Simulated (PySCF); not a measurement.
Input of a response calculation (the driver script's job line, then coordinates in Å):

```
{"job": {"kind": "uv", "xc": "CAM-B3LYP", "basis": "def2-SVPD", "nstates": 8, "ntriplets": 3}, "charge": 0, "multiplicity": 1}
C     -3.437226    -0.160303     0.052033
C     -2.274336    -0.135309     0.356907
C     -0.925572    -0.109689     0.740267
C      0.082558     0.021051    -0.137337
C      1.465395     0.046661     0.259981
F      1.739904    -0.067051     1.575455
C      2.499577     0.175701    -0.580436
F      3.778523     0.203597    -0.241272
F      2.354451     0.294613    -1.895422
H     -4.451398    -0.182257    -0.216274
H     -0.726715    -0.202254     1.800738
H     -0.103962     0.114554    -1.196536
```

The calculation used TDDFT CAM-B3LYP/def2-SVPD, vertical, gas phase, core orbitals frozen in the response (PySCF 2.14.0, density-fitted response routines). Job line and output are in the format of a driver script around the code.

Q: What does the script print for it?

A: 
```
coarse grid: 11640 points
cycle   1  E = -529.0410625416  dE =  1.697e+00  |g| = 8.385e-01  |ddm| = 1.632e+01
cycle   2  E = -528.9448259985  dE =  9.624e-02  |g| = 1.149e+00  |ddm| = 3.221e+00
cycle   3  E = -529.1926664844  dE = -2.478e-01  |g| = 8.143e-02  |ddm| = 1.766e+00
cycle   4  E = -529.1938553382  dE = -1.189e-03  |g| = 5.061e-02  |ddm| = 3.315e-01
cycle   5  E = -529.1943997370  dE = -5.444e-04  |g| = 1.503e-02  |ddm| = 1.613e-01
cycle   6  E = -529.1944511834  dE = -5.145e-05  |g| = 6.039e-03  |ddm| = 4.207e-02
cycle   7  E = -529.1944620158  dE = -1.083e-05  |g| = 1.966e-03  |ddm| = 1.654e-02
cycle   8  E = -529.1944633259  dE = -1.310e-06  |g| = 9.420e-04  |ddm| = 6.317e-03
final grid: 118176 points
cycle   9  E = -529.2790019467  dE = -3.445e-05  |g| = 4.442e-03  |ddm| = 1.982e-01
cycle  10  E = -529.2790007305  dE =  1.216e-06  |g| = 5.434e-03  |ddm| = 1.473e-02
cycle  11  E = -529.2790054484  dE = -4.718e-06  |g| = 4.280e-04  |ddm| = 7.369e-03
cycle  12  E = -529.2790054813  dE = -3.294e-08  |g| = 2.425e-04  |ddm| = 2.033e-03
cycle  13  E = -529.2790054950  dE = -1.363e-08  |g| = 8.796e-05  |ddm| = 6.222e-04
cycle  14  E = -529.2790054967  dE = -1.793e-09  |g| = 1.886e-05  |ddm| = 2.213e-04
cycle  15  E = -529.2790054968  dE = -9.777e-11  |g| = 7.346e-06  |ddm| = 5.119e-05
converged SCF energy = -529.2790054968

Static polarisability (au): isotropic 85.773, principal 44.606 62.564 150.151

Singlet excitations
state   eV       nm        f      main configurations
  1   4.9040    252.8   0.78839   H->L 0.94
  2   5.1575    240.4   0.00000   H-1->L 0.93
  3   6.0690    204.3   0.00105   H->L+1 0.75
  4   6.2421    198.6   0.00086   H->L+4 0.57, H->L+2 0.12, H->L+1 0.08
  5   6.3172    196.3   0.06742   H-2->L 0.85
  6   6.8323    181.5   0.00067   H->L+2 0.34, H->L+3 0.21, H->L+4 0.17
  7   7.0673    175.4   0.00174   H->L+3 0.39, H->L+2 0.35
  8   7.3831    167.9   0.21646   H->L+6 0.45, H-3->L 0.17, H-1->L+4 0.17

Triplet excitations (Tamm-Dancoff, eV): 2.6305 4.4995 4.8755
```

One conformer (not necessarily the lowest) at the GFN2-xTB geometry, without solvent, vibrations or thermal averaging.

The SCF starts on a coarse grid; the energy jumps when the final grid takes over, and dE counts afresh there. H and L stand for HOMO and LUMO.

Shape of the structure used: `[CH:1]#[C:2]/[CH:3]=[CH:4]/[C:5]([F:6])=[C:7]([F:8])[F:9]`: C3–C4–C5–F6 0°.

Time and hardware: the TDDFT CAM-B3LYP/def2-SVPD run behind this (12 atoms in its input) needed 45 s on one thread (processor not recorded).
